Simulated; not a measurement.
Relaxation path of Ge2H10Si2 (intended: SMILES [SiH3][GeH]([SiH3])[GeH3]) (bond Si1-Ge2 stretched by 0.9 A). Level of theory: B3LYP (VWN5)/def2-TZVP, restricted.

SMILES: [SiH3][GeH]([SiH3])[GeH3]
```xyz
14

Si    -0.1293     2.7361     0.6364
Ge    -0.2226    -0.1602    -0.7480
Si    -1.7240    -1.4970     0.3929
Ge     1.9513    -1.1524    -0.6435
H     -1.4667     3.3447     0.5838
H      0.8322     3.5878    -0.0790
H      0.2901     2.5891     2.0379
H     -0.6640    -0.0203    -2.2271
H     -3.0597    -0.8847     0.3402
H     -1.7632    -2.8281    -0.2303
H     -1.2940    -1.6211     1.7935
H      2.3790    -1.2858     0.8402
H      2.9633    -0.2525    -1.3972
H      1.9074    -2.5557    -1.2999
```
Charge 0, spin multiplicity 1.

Energy above the end point at the optimiser's evaluations (trial steps that it rejected included):

(evaluation, kcal/mol): (1, 31.64); (2, 16.81); (3, 5.63); (4, 0.52); (5, 0.07); (6, 0.03); (7, 0.01); (8, 0.00); (9, 0.00); (10, 0.00)

Distances along the way (Å):

| evaluation | Si1–Ge2 | Ge2–Si3 | Ge2–Ge4 |
|---|---|---|---|
| 1 | 3.21 | 2.31 | 2.39 |
| 2 | 2.85 | 2.38 | 2.45 |
| 4 | 2.42 | 2.41 | 2.47 |
| 6 | 2.40 | 2.40 | 2.45 |
| 8 | 2.40 | 2.40 | 2.45 |
| 10 | 2.40 | 2.40 | 2.45 |

Outcome: the intended bonds are there; minimum (Cs).
